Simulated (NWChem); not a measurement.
System: Al2H2O2Cl4; SMILES of its parts [OH][Al]([Cl])[Cl].[OH][Al]([Cl])[Cl]

```xyz
10

Al     0.0000     1.4247     0.0000
Al     0.0000    -1.4247     0.0000
O      0.0000     0.0000     1.1824
H      0.0000     0.0000     2.1480
Cl     1.8050     2.5123     0.0000
Cl    -1.8050     2.5123     0.0000
O      0.0000     0.0000    -1.1824
H      0.0000     0.0000    -2.1480
Cl     1.8050    -2.5123     0.0000
Cl    -1.8050    -2.5123     0.0000
```
Atoms are numbered in this order, from 1.

This is a stationary point of B3LYP/6-31G* (spherical d) (NWChem), point group D2h. 

Question: Is it a minimum? If not, what does it relax to?

Answer: No. It has an imaginary frequency of 196i cm⁻¹. Following that mode (on a finer grid) lowers the energy by 0.5 kcal/mol and ends, with real frequencies alone, at point group C2h:
```xyz
10

Al     0.0000     1.4142     0.0000
Al     0.0000    -1.4142     0.0000
O      0.0062     0.0000     1.2029
H      0.4729     0.0000     2.0514
Cl     1.8089     2.4883     0.1163
Cl    -1.8089     2.4883    -0.1163
O     -0.0063     0.0000    -1.2029
H     -0.4728     0.0000    -2.0515
Cl     1.8089    -2.4883     0.1163
Cl    -1.8089    -2.4883    -0.1163
```
